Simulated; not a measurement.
## Nudged elastic band run: ClH$_{6}$O$_{3}$PSn

The input (input.yaml):

```yaml
crystal:
  periodic: [false, false, false]
  atoms:
    - { symbol: Sn, position_ang: [-0.136564, -0.272261, 0.02892] }
    - { symbol: Cl, position_ang: [-0.280863, -0.50245, 2.384893] }
    - { symbol: O, position_ang: [1.752669, -0.650663, -0.490871] }
    - { symbol: H, position_ang: [2.301094, -0.632125, 0.320334] }
    - { symbol: O, position_ang: [-0.721294, 1.506595, -0.642894] }
    - { symbol: H, position_ang: [-1.655015, 1.429588, -0.929346] }
    - { symbol: O, position_ang: [-1.412771, -1.523308, -0.852551] }
    - { symbol: H, position_ang: [-1.34465, -2.407851, -0.44049] }
    - { symbol: P, position_ang: [2.147215, 2.843989, 1.233971] }
    - { symbol: H, position_ang: [2.560799, 1.749386, 0.391259] }
    - { symbol: H, position_ang: [0.893191, 2.971122, 0.53791] }
    - { symbol: H, position_ang: [1.58269, 1.955477, 2.219465] }
basis:
  gaussian: { orbitals: def2-SVP }
hamiltonian:
  xc: pbe
  dispersion: d4
neb:
  order_check: false
  images: 7
  f_tol: 0.03
  max_iterations: 60
  final_atoms:
    - { symbol: Sn, position_ang: [0.50019439, 0.36394713, -0.34508051] }
    - { symbol: Cl, position_ang: [-0.99284299, 0.15399465, 3.21819363] }
    - { symbol: O, position_ang: [1.71817257, -0.23578485, -1.8212068] }
    - { symbol: H, position_ang: [1.76329367, -1.21289505, -1.78056768] }
    - { symbol: O, position_ang: [-0.93783272, 1.53671362, -1.10636209] }
    - { symbol: H, position_ang: [-1.43311843, 1.03745554, -1.78626425] }
    - { symbol: O, position_ang: [-0.19579448, -1.38739596, 0.33374939] }
    - { symbol: H, position_ang: [-0.5897049, -1.2275237, 1.21983874] }
    - { symbol: P, position_ang: [1.60997092, 1.84591416, 1.38955392] }
    - { symbol: H, position_ang: [2.89754383, 1.73825406, 0.75882759] }
    - { symbol: H, position_ang: [1.22475065, 3.03480353, 0.67936153] }
    - { symbol: H, position_ang: [0.1218685, 0.82001587, 3.00055651] }
  initial_path:
    images:
      - { positions_ang: [[-0.136564, -0.272261, 0.02892], [-0.280863, -0.50245, 2.384893], [1.752669, -0.650663, -0.490871], [2.301094, -0.632125, 0.320334], [-0.721294, 1.506595, -0.642894], [-1.655015, 1.429588, -0.929346], [-1.412771, -1.523308, -0.852551], [-1.34465, -2.407851, -0.44049], [2.147215, 2.843989, 1.233971], [2.560799, 1.749386, 0.391259], [0.893191, 2.971122, 0.53791], [1.58269, 1.955477, 2.219465]] }
      - { positions_ang: [[-0.09895895, -0.20515608, 0.01826101], [-0.21904651, -0.38509461, 2.47510018], [1.78272265, -0.48016401, -0.5267052], [2.27728023, -0.70272655, 0.0514729], [-0.7716275, 1.526962, -0.64862438], [-1.70945523, 1.40844203, -0.92380229], [-1.27785863, -1.54502697, -0.81411142], [-1.341906, -2.32859454, -0.31517728], [1.96346669, 2.6808965, 1.15148587], [2.54495517, 1.75176908, 0.72123855], [1.14751877, 2.96130313, 0.3532826], [1.38941031, 1.78488902, 2.21817946]] }
      - { positions_ang: [[-0.0613539, -0.13805116, 0.00760201], [-0.15723003, -0.26773922, 2.56530735], [1.81277629, -0.30966503, -0.56253939], [2.25346647, -0.77332809, -0.2173882], [-0.821961, 1.547329, -0.65435477], [-1.76389547, 1.38729606, -0.91825858], [-1.14294625, -1.56674593, -0.77567184], [-1.33916199, -2.24933808, -0.18986455], [1.77971838, 2.51780399, 1.06900074], [2.52911134, 1.75415216, 1.0512181], [1.40184654, 2.95148427, 0.1686552], [1.19613063, 1.61430104, 2.21689392]] }
      - { positions_ang: [[-0.02374886, -0.07094624, -0.00305698], [-0.09541354, -0.15038384, 2.65551453], [1.84282994, -0.13916604, -0.59837359], [2.2296527, -0.84392964, -0.4862493], [-0.8722945, 1.567696, -0.66008515], [-1.8183357, 1.36615009, -0.91271487], [-1.00803388, -1.5884649, -0.73723226], [-1.33641799, -2.17008163, -0.06455183], [1.59597006, 2.35471149, 0.98651561], [2.51326751, 1.75653524, 1.38119765], [1.6561743, 2.9416654, -0.0159722], [1.00285094, 1.44371306, 2.21560838]] }
      - { positions_ang: [[0.01385619, -0.00384132, -0.01371597], [-0.03359705, -0.03302845, 2.74572171], [1.87288359, 0.03133295, -0.63420778], [2.20583893, -0.91453119, -0.7551104], [-0.92262801, 1.588063, -0.66581554], [-1.87277593, 1.34500412, -0.90717116], [-0.8731215, -1.61018387, -0.69879268], [-1.33367398, -2.09082517, 0.06076089], [1.41222175, 2.19161898, 0.90403049], [2.49742368, 1.75891832, 1.7111772], [1.91050207, 2.93184654, -0.2005996], [0.80957125, 1.27312509, 2.21432284]] }
      - { positions_ang: [[0.13544074, 0.08810579, -0.09655711], [-0.27340854, 0.01372732, 2.86383969], [1.83420583, -0.0354465, -0.93095754], [2.09520262, -0.98912215, -1.01147472], [-0.92642919, 1.57522566, -0.77595217], [-1.76286156, 1.26811697, -1.12694443], [-0.70378975, -1.55448689, -0.44065716], [-1.14768171, -1.8749998, 0.35053035], [1.46165904, 2.10519277, 1.02541134], [2.59745372, 1.75375226, 1.4730898], [1.73906422, 2.95758578, 0.01939069], [0.63764557, 1.15984778, 2.41088126]] }
      - { positions_ang: [[0.25702529, 0.1800529, -0.17939824], [-0.51322002, 0.0604831, 2.98195767], [1.79552808, -0.10222595, -1.22770729], [1.9845663, -1.06371312, -1.26783904], [-0.93023037, 1.56238831, -0.88608881], [-1.65294718, 1.19122983, -1.3467177], [-0.53445799, -1.49878991, -0.18252164], [-0.96168944, -1.65917443, 0.64029981], [1.51109633, 2.01876657, 1.1467922], [2.69748375, 1.74858619, 1.2350024], [1.56762636, 2.98332503, 0.23938097], [0.46571988, 1.04657048, 2.60743968]] }
      - { positions_ang: [[0.37860984, 0.27200002, -0.26223937], [-0.75303151, 0.10723887, 3.10007565], [1.75685032, -0.1690054, -1.52445704], [1.87392999, -1.13830408, -1.52420336], [-0.93403155, 1.54955096, -0.99622545], [-1.54303281, 1.11434269, -1.56649098], [-0.36512624, -1.44309293, 0.07561387], [-0.77569717, -1.44334907, 0.93006928], [1.56053363, 1.93234036, 1.26817306], [2.79751379, 1.74342013, 0.996915], [1.39618851, 3.00906428, 0.45937125], [0.29379419, 0.93329317, 2.8039981]] }
      - { positions_ang: [[0.50019439, 0.36394713, -0.34508051], [-0.99284299, 0.15399465, 3.21819363], [1.71817257, -0.23578485, -1.8212068], [1.76329367, -1.21289505, -1.78056768], [-0.93783272, 1.53671362, -1.10636209], [-1.43311843, 1.03745554, -1.78626425], [-0.19579448, -1.38739596, 0.33374939], [-0.5897049, -1.2275237, 1.21983874], [1.60997092, 1.84591416, 1.38955392], [2.89754383, 1.73825406, 0.75882759], [1.22475065, 3.03480353, 0.67936153], [0.1218685, 0.82001587, 3.00055651]] }
```

Run as:

```bash
$ dft run input.yaml --threads 4 --pin off --max-ram 5120MiB --backend cpu --events-out ev --progress --plain --runs-dir out
```

Output, in part (warnings, iteration lines):

```
NEB end point (image 0): max|allowed force component| = 1.734e-2 eV/Å (the criterion of neb.relax_end_points is 1.000e-2)
NEB end point (image 8): max|allowed force component| = 9.357e-3 eV/Å (the criterion of neb.relax_end_points is 1.000e-2)
NEB iter   1: max|band force component| = 2.034e1 eV/Å  barrier→ = 9.7540 eV  barrier← = 9.4869 eV  Δτ_max = 0.2000 Å  (292 SCF iters)
NEB iter   2: max|band force component| = 8.168e0 eV/Å  barrier→ = 2.2448 eV  barrier← = 1.9777 eV  Δτ_max = 0.2000 Å  (244 SCF iters)
NEB iter   3: max|band force component| = 3.978e0 eV/Å  barrier→ = 1.3298 eV  barrier← = 1.0627 eV  Δτ_max = 0.1999 Å  (234 SCF iters)
NEB iter   4: max|band force component| = 1.571e0 eV/Å  barrier→ = 1.3415 eV  barrier← = 1.0744 eV  Δτ_max = 0.2000 Å  (225 SCF iters)
NEB iter   5: max|band force component| = 9.511e-1 eV/Å  barrier→ = 1.3109 eV  barrier← = 1.0438 eV  Δτ_max = 0.2000 Å  (229 SCF iters)
NEB iter   6: max|band force component| = 5.426e0 eV/Å  barrier→ = 1.1527 eV  barrier← = 0.8856 eV  Δτ_max = 0.1023 Å  (223 SCF iters)
NEB iter   7: max|band force component| = 5.855e-1 eV/Å  barrier→ = 1.0211 eV  barrier← = 0.7540 eV  Δτ_max = 0.2000 Å  (221 SCF iters)
NEB iter   8: max|band force component| = 6.770e-1 eV/Å  barrier→ = 0.8385 eV  barrier← = 0.5715 eV  Δτ_max = 0.1022 Å  (233 SCF iters)
NEB iter   9: max|band force component| = 4.010e-1 eV/Å  barrier→ = 0.8247 eV  barrier← = 0.5576 eV  CI = image 5  Δτ_max = 0.1007 Å  (218 SCF iters)
NEB iter  10: max|band force component| = 4.890e-1 eV/Å  barrier→ = 0.8108 eV  barrier← = 0.5437 eV  CI = image 5  Δτ_max = 0.0504 Å  (215 SCF iters)
NEB iter  11: max|band force component| = 3.192e-1 eV/Å  barrier→ = 0.8180 eV  barrier← = 0.5509 eV  CI = image 5  Δτ_max = 0.1013 Å  (211 SCF iters)
NEB iter  12: max|band force component| = 4.649e-1 eV/Å  barrier→ = 0.8309 eV  barrier← = 0.5638 eV  CI = image 5  Δτ_max = 0.0508 Å  (214 SCF iters)
NEB iter  13: max|band force component| = 2.156e-1 eV/Å  barrier→ = 0.8217 eV  barrier← = 0.5546 eV  CI = image 5  Δτ_max = 0.1005 Å  (211 SCF iters)
NEB iter  14: max|band force component| = 2.209e-1 eV/Å  barrier→ = 0.8077 eV  barrier← = 0.5406 eV  CI = image 5  Δτ_max = 0.1010 Å  (215 SCF iters)
NEB iter  15: max|band force component| = 2.642e-1 eV/Å  barrier→ = 0.7966 eV  barrier← = 0.5295 eV  CI = image 5  Δτ_max = 0.1007 Å  (215 SCF iters)
NEB iter  16: max|band force component| = 3.269e-1 eV/Å  barrier→ = 0.7956 eV  barrier← = 0.5285 eV  CI = image 5  Δτ_max = 0.0506 Å  (214 SCF iters)
NEB iter  17: max|band force component| = 2.848e-1 eV/Å  barrier→ = 0.8087 eV  barrier← = 0.5416 eV  CI = image 5  Δτ_max = 0.1014 Å  (212 SCF iters)
NEB iter  18: max|band force component| = 8.776e-1 eV/Å  barrier→ = 0.9460 eV  barrier← = 0.6790 eV  CI = image 3  Δτ_max = 0.0499 Å  (215 SCF iters)
NEB iter  19: max|band force component| = 8.659e-1 eV/Å  barrier→ = 0.9000 eV  barrier← = 0.6329 eV  CI = image 3  Δτ_max = 0.1005 Å  (214 SCF iters)
NEB iter  20: max|band force component| = 7.875e-1 eV/Å  barrier→ = 0.8645 eV  barrier← = 0.5974 eV  CI = image 3  Δτ_max = 0.2000 Å  (211 SCF iters)
NEB iter  21: max|band force component| = 7.826e-1 eV/Å  barrier→ = 0.8054 eV  barrier← = 0.5384 eV  CI = image 3  Δτ_max = 0.2000 Å  (213 SCF iters)
NEB iter  22: max|band force component| = 7.160e-1 eV/Å  barrier→ = 0.7718 eV  barrier← = 0.5047 eV  CI = image 3  Δτ_max = 0.1958 Å  (214 SCF iters)
NEB iter  23: max|band force component| = 6.938e-1 eV/Å  barrier→ = 0.9212 eV  barrier← = 0.6541 eV  CI = image 3  Δτ_max = 0.1993 Å  (211 SCF iters)
NEB iter  24: max|band force component| = 4.315e-1 eV/Å  barrier→ = 0.9915 eV  barrier← = 0.7244 eV  CI = image 3  Δτ_max = 0.2000 Å  (212 SCF iters)
NEB iter  25: max|band force component| = 5.173e-1 eV/Å  barrier→ = 0.9340 eV  barrier← = 0.6669 eV  CI = image 3  Δτ_max = 0.1011 Å  (214 SCF iters)
NEB iter  26: max|band force component| = 4.526e-1 eV/Å  barrier→ = 0.8891 eV  barrier← = 0.6220 eV  CI = image 3  Δτ_max = 0.1019 Å  (212 SCF iters)
NEB iter  27: max|band force component| = 5.757e-1 eV/Å  barrier→ = 0.8727 eV  barrier← = 0.6056 eV  CI = image 3  Δτ_max = 0.1006 Å  (210 SCF iters)
NEB iter  28: max|band force component| = 6.670e-1 eV/Å  barrier→ = 0.8567 eV  barrier← = 0.5896 eV  CI = image 3  Δτ_max = 0.0501 Å  (215 SCF iters)
NEB iter  29: max|band force component| = 5.063e-1 eV/Å  barrier→ = 0.8513 eV  barrier← = 0.5842 eV  CI = image 3  Δτ_max = 0.0503 Å  (201 SCF iters)
NEB iter  30: max|band force component| = 1.828e-1 eV/Å  barrier→ = 0.8464 eV  barrier← = 0.5793 eV  CI = image 3  Δτ_max = 0.1005 Å  (207 SCF iters)
NEB iter  31: max|band force component| = 1.248e-1 eV/Å  barrier→ = 0.8401 eV  barrier← = 0.5730 eV  CI = image 3  Δτ_max = 0.1000 Å  (204 SCF iters)
NEB iter  32: max|band force component| = 1.465e-1 eV/Å  barrier→ = 0.8384 eV  barrier← = 0.5714 eV  CI = image 3  Δτ_max = 0.0501 Å  (204 SCF iters)
NEB iter  33: max|band force component| = 1.008e-1 eV/Å  barrier→ = 0.8391 eV  barrier← = 0.5721 eV  CI = image 3  Δτ_max = 0.1001 Å  (203 SCF iters)
NEB iter  34: max|band force component| = 1.196e-1 eV/Å  barrier→ = 0.8375 eV  barrier← = 0.5704 eV  CI = image 3  Δτ_max = 0.0999 Å  (198 SCF iters)
NEB iter  35: max|band force component| = 9.975e-2 eV/Å  barrier→ = 0.8376 eV  barrier← = 0.5705 eV  CI = image 3  Δτ_max = 0.0998 Å  (195 SCF iters)
NEB iter  36: max|band force component| = 1.327e-1 eV/Å  barrier→ = 0.8373 eV  barrier← = 0.5703 eV  CI = image 3  Δτ_max = 0.0503 Å  (200 SCF iters)
NEB iter  37: max|band force component| = 1.070e-1 eV/Å  barrier→ = 0.8373 eV  barrier← = 0.5702 eV  CI = image 3  Δτ_max = 0.0500 Å  (179 SCF iters)
NEB iter  38: max|band force component| = 9.067e-2 eV/Å  barrier→ = 0.8373 eV  barrier← = 0.5702 eV  CI = image 3  Δτ_max = 0.0500 Å  (184 SCF iters)
NEB iter  39: max|band force component| = 8.133e-2 eV/Å  barrier→ = 0.8373 eV  barrier← = 0.5702 eV  CI = image 3  Δτ_max = 0.0500 Å  (181 SCF iters)
NEB iter  40: max|band force component| = 8.047e-2 eV/Å  barrier→ = 0.8373 eV  barrier← = 0.5702 eV  CI = image 3  Δτ_max = 0.0500 Å  (178 SCF iters)
NEB iter  41: max|band force component| = 8.599e-2 eV/Å  barrier→ = 0.8373 eV  barrier← = 0.5702 eV  CI = image 3  Δτ_max = 0.1000 Å  (175 SCF iters)
NEB iter  42: max|band force component| = 7.996e-2 eV/Å  barrier→ = 0.8373 eV  barrier← = 0.5702 eV  CI = image 3  Δτ_max = 0.2000 Å  (184 SCF iters)
NEB iter  43: max|band force component| = 1.038e-1 eV/Å  barrier→ = 0.8373 eV  barrier← = 0.5702 eV  CI = image 3  Δτ_max = 0.1014 Å  (187 SCF iters)
NEB iter  44: max|band force component| = 1.336e-1 eV/Å  barrier→ = 0.8373 eV  barrier← = 0.5702 eV  CI = image 3  Δτ_max = 0.0506 Å  (180 SCF iters)
NEB iter  45: max|band force component| = 1.263e-1 eV/Å  barrier→ = 0.8373 eV  barrier← = 0.5702 eV  CI = image 3  Δτ_max = 0.0500 Å  (175 SCF iters)
NEB iter  46: max|band force component| = 1.585e-1 eV/Å  barrier→ = 0.8373 eV  barrier← = 0.5702 eV  CI = image 3  Δτ_max = 0.1006 Å  (173 SCF iters)
NEB iter  47: max|band force component| = 1.889e-1 eV/Å  barrier→ = 0.8373 eV  barrier← = 0.5702 eV  CI = image 3  Δτ_max = 0.2000 Å  (171 SCF iters)
NEB iter  48: max|band force component| = 2.202e-1 eV/Å  barrier→ = 0.8373 eV  barrier← = 0.5702 eV  CI = image 3  Δτ_max = 0.2000 Å  (173 SCF iters)
NEB iter  49: max|band force component| = 6.028e0 eV/Å  barrier→ = 0.8982 eV  barrier← = 0.6311 eV  CI = image 6  Δτ_max = 0.2000 Å  (186 SCF iters)
NEB iter  50: max|band force component| = 7.362e-1 eV/Å  barrier→ = 0.9539 eV  barrier← = 0.6868 eV  CI = image 3  Δτ_max = 0.1933 Å  (217 SCF iters)
NEB iter  51: max|band force component| = 6.336e0 eV/Å  barrier→ = 0.9750 eV  barrier← = 0.7079 eV  CI = image 6  Δτ_max = 0.2000 Å  (213 SCF iters)
NEB iter  52: max|band force component| = 1.599e0 eV/Å  barrier→ = 1.0601 eV  barrier← = 0.7930 eV  CI = image 3  Δτ_max = 0.2000 Å  (218 SCF iters)
NEB iter  53: max|band force component| = 6.465e0 eV/Å  barrier→ = 1.0034 eV  barrier← = 0.7363 eV  CI = image 6  Δτ_max = 0.2000 Å  (223 SCF iters)
NEB iter  54: max|band force component| = 1.102e0 eV/Å  barrier→ = 0.9578 eV  barrier← = 0.6907 eV  CI = image 3  Δτ_max = 0.2000 Å  (209 SCF iters)
NEB iter  55: max|band force component| = 6.774e0 eV/Å  barrier→ = 0.9902 eV  barrier← = 0.7232 eV  CI = image 6  Δτ_max = 0.2000 Å  (215 SCF iters)
NEB iter  56: max|band force component| = 1.951e0 eV/Å  barrier→ = 0.9503 eV  barrier← = 0.6832 eV  CI = image 3  Δτ_max = 0.2000 Å  (212 SCF iters)
NEB iter  57: max|band force component| = 6.883e0 eV/Å  barrier→ = 1.1029 eV  barrier← = 0.8358 eV  CI = image 6  Δτ_max = 0.2000 Å  (220 SCF iters)
NEB iter  58: max|band force component| = 1.407e0 eV/Å  barrier→ = 1.0183 eV  barrier← = 0.7512 eV  CI = image 3  Δτ_max = 0.1974 Å  (220 SCF iters)
NEB iter  59: max|band force component| = 7.177e0 eV/Å  barrier→ = 1.1732 eV  barrier← = 0.9061 eV  CI = image 6  Δτ_max = 0.2000 Å  (224 SCF iters)
NEB iter  60: max|band force component| = 6.763e0 eV/Å  barrier→ = 0.9916 eV  barrier← = 0.7245 eV  CI = image 6  Δτ_max = 0.2000 Å  (217 SCF iters)
Error: NEB band did not converge after 60 iterations: max|band force component| = 6.76e0 eV/Å (threshold 3.0e-2); raise `neb.max_iterations` in a new run, which can start from the last band evaluated (`neb.initial_path`, with `crystal.atoms` and `neb.final_atoms` set to its first and last images), …
```

It did not converge within its limit. The band didn't meet its force threshold, so its energies are provisional: the largest band force was still 6.76 eV/Å, and over the last iterations the top moved between 0.99 and 1.17 eV. Neighbouring images lie up to 3.7 Å apart, so the band is torn or far too coarse. Inner images lie below an end point, which means an intermediate or an end that isn't the lowest structure nearby. The orbitals stay closed-shell, which can raise the energy where a bond breaks towards radicals; this wasn't checked here.

Final band (atoms are numbered from 1 in the order of the input):

| image | path coordinate (Å) | energy (kcal/mol) | Sn1–Cl2 (Å) | P9–H12 (Å) | Sn1–P9 (Å) |
| --- | --- | --- | --- | --- | --- |
| 0 | 0.00 | 0.0 | 2.37 | 1.44 | 4.05 |
| 1 | 1.01 | 0.3 | 2.37 | 1.44 | 4.00 |
| 2 | 2.03 | 0.8 | 2.37 | 1.44 | 3.68 |
| 3 | 3.07 | 21.8 | 2.42 | 1.37 | 2.67 |
| 4 | 6.78 | -3.4 | 2.40 | 1.43 | 2.95 |
| 5 | 10.49 | 0.1 | 2.43 | 1.43 | 2.86 |
| 6 | 14.21 | 22.9 | 4.39 | 1.97 | 2.58 |
| 7 | 17.70 | 7.6 | 3.70 | 2.39 | 2.53 |
| 8 | 21.20 | 6.2 | 3.87 | 2.42 | 2.54 |

Run time: 4 min on 4 threads of AMD EPYC 9R45 96-Core Processor (Zen 5), with other jobs on the host, peak memory 0.23 GiB.
